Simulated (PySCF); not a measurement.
Cartesian coordinates in Å; atom numbers follow the order of the lines, from 1:
```xyz
14

In    1.4616    2.3405    0.1140
Cl    3.7898    2.4339    0.3711
Cl    0.5782    4.5091    0.0476
C     0.3267    0.5399    0.0101
C     0.0302   -0.1556    1.1894
C    -0.7053   -1.3398    1.1409
C    -1.1421   -1.8408   -0.0840
C    -0.8496   -1.1537   -1.2608
C    -0.1222    0.0357   -1.2168
H     0.3658    0.2157    2.1622
H    -0.9353   -1.8725    2.0669
H    -1.7146   -2.7705   -0.1209
H    -1.1916   -1.5443   -2.2226
H     0.0889    0.5585   -2.1539
```

Geometry: PBE0-D3(BJ)/def2-SVP; GIAO absolute shieldings from PySCF, gas phase, scalar relativity only through the core potential, averaged over equivalent atoms.

At KT2/pcSseg-1 (def2-TZVP on In) (225 basis functions, 47 s wall time on 1 thread of an Arm Neoverse V2, shared host):
```tsv
atoms	σ (ppm)
Cl2/Cl3	812.1
C4	42.2
C5/C9	53.6
C7	56.9
C6/C8	57.3
H12	23.88
H11/H13	23.93
H10/H14	24.07
```

Question: Estimate the result of repeating the calculation with PBE0/pcSseg-1 (def2-TZVP on In).

Answer: 
```csv
atoms,σ at PBE0/pcSseg-1 (def2-TZVP on In),change
Cl2/Cl3,878.3,+66.2
C4,36.6,-5.6
C5/C9,44.0,-9.6
C7,47.5,-9.4
C6/C8,48.4,-8.9
H12,23.63,-0.25
H11/H13,23.69,-0.24
H10/H14,23.85,-0.22
```

The largest change is at Cl2/Cl3 (chlorine bonded to In). Cost: 225 basis functions, 45 s wall time on 1 thread of an Arm Neoverse V2, shared host. The order of the carbon signals is the same at both levels.

In is described by an effective core potential, so it has no shielding of its own here; spin–orbit effects on the atoms bonded to it, which can be large, are absent, and the values of these neighbours are rough.
